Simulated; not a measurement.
Results of a calculation; reference values are marked as such.
Dispersion coefficients C6 (hartree bohr^6) between ground-configuration atoms and ions, from the Casimir-Polder integral (3/pi) of alpha_A(iw) alpha_B(iw). Code: a radial shooting solver on a logarithmic mesh with Libxc functionals. Model: scalar-relativistic Kohn-Sham, LB94 model potential, spin-unpolarised, spherical densities, finite nucleus; Fermi nuclear charge, rms radius of each element as measured or else 0.836 A^(1/3) + 0.57 fm. Response by self-consistent Sternheimer equations with the Hartree and adiabatic LDA kernel, the relativistic mass of each level held fixed and spin-orbit coupling left out. For heavy and open-shell atoms this level of theory can miss by tens of per cent.

C6,Al2+,Sc2+,La+,At,Ne3+,Cr+
Al2+,24.49,,,,,
Sc2+,15.40,13.23,,,,
La+,82.01,56.42,282.4,,,
At,102.4,71.35,352.3,443.7,,
Ne3+,2.707,2.645,10.29,13.01,0.5718,
Cr+,29.71,22.11,104.3,130.9,4.192,39.37

Static polarisabilities (bohr^3): Al2+ ([Ne] 3s1) 10.42, Sc2+ ([Ar] 3d1) 4.276, La+ ([Xe] 5d2) 35.10, At ([Hg] 6p5) 36.95, Ne3+ ([He] 2s2 2p3) 0.6295, Cr+ ([Ar] 3d5) 10.65. The combination rule 2 Ca Cb / ((alpha_b/alpha_a) Ca + (alpha_a/alpha_b) Cb) gives 132.1 for At-Cr+, against 130.9 from the integral.

Timing: 6 timed runs behind this needed 0.28 to 2.1 s of wall time each (median 0.81 s), on one thread (processor not recorded).
